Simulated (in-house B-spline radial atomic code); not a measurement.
Configurations of the hassium ion Hs⁷⁺, with energies counted from [Rn] 5f14 (6d3/2)1. All numbers are computed (Dirac-Hartree-Fock, average of each configuration as written; Fermi nucleus of rms radius 5.96664 fm) with a radial B-spline atomic code at the basis-set limit, not measured. Energies include first-order Breit, QED and recoil terms.

Occupations are held fixed; configurations that lie above the ionisation limit could autoionise.

```json
{"configuration": "[Rn] 5f14 (6d5/2)1", "E - E(ref) (eV)": "2.8365", "highest orbital": "6d5/2", "its <r> (bohr)": "1.632"}
{"configuration": "[Rn] 5f14 9s1", "E - E(ref) (eV)": "60.403", "highest orbital": "9s1/2", "its <r> (bohr)": "5.424"}
{"configuration": "[Xe] 4f14 5d10 5f14 6s2 (6p1/2)1 (6p3/2)4 (6d5/2)1 (7p3/2)1", "E - E(ref) (eV)": "107.22", "highest orbital": "7p3/2", "its <r> (bohr)": "2.584"}
{"configuration": "[Xe] 4f14 (5d3/2)4 (5d5/2)5 5f14 6s2 6p6 (6d3/2)1 8s1", "E - E(ref) (eV)": "273.68", "highest orbital": "8s1/2", "its <r> (bohr)": "3.557"}
{"configuration": "[Xe] (4f5/2)6 (4f7/2)7 5d10 5f14 6s2 6p6 (6d5/2)1 (7d3/2)1", "E - E(ref) (eV)": "889.39", "highest orbital": "7d3/2", "its <r> (bohr)": "3.07"}
{"configuration": "[Xe] (4f5/2)6 (4f7/2)7 5d10 5f14 6s2 6p6 (6d5/2)1 (8g9/2)1", "E - E(ref) (eV)": "924.12", "highest orbital": "8g9/2", "its <r> (bohr)": "9.829"}
```

Problem. Order these further configurations by energy, lowest first.
A. [Rn] 5f14 (7d5/2)1
B. [Xe] 4f14 5d10 5f14 6s2 (6p1/2)2 (6p3/2)3 (6d3/2)1 (9d5/2)1
C. [Xe] 4f14 5d10 5f14 6s2 (6p1/2)1 (6p3/2)4 (6d3/2)1 (8g7/2)1
D. [Xe] 4f14 5d10 5f14 6s2 (6p1/2)1 (6p3/2)4 (6d3/2)1 (6f5/2)1
E. [Xe] 4f14 (5d3/2)3 (5d5/2)6 5f14 6s2 6p6 (6d5/2)1 7s1

Solution. A (43.436 eV), B (110.81 eV), D (115.51 eV), C (153.63 eV), E (265.37 eV).

Problem. How far above the reference does [Rn] 5f14 (8g7/2)1 lie?

Solution. 76.552 eV; its least bound orbital is 8g7/2 with <r> = 10.02 bohr.

Problem. How far above the reference does [Rn] 5f14 (8p3/2)1 lie?

Solution. 52.682 eV; its least bound orbital is 8p3/2 with <r> = 4.246 bohr.

Run times: 14 timed runs behind this needed 1.7 to 2.1 s of wall time each (median 1.9 s), on one thread (processor not recorded).
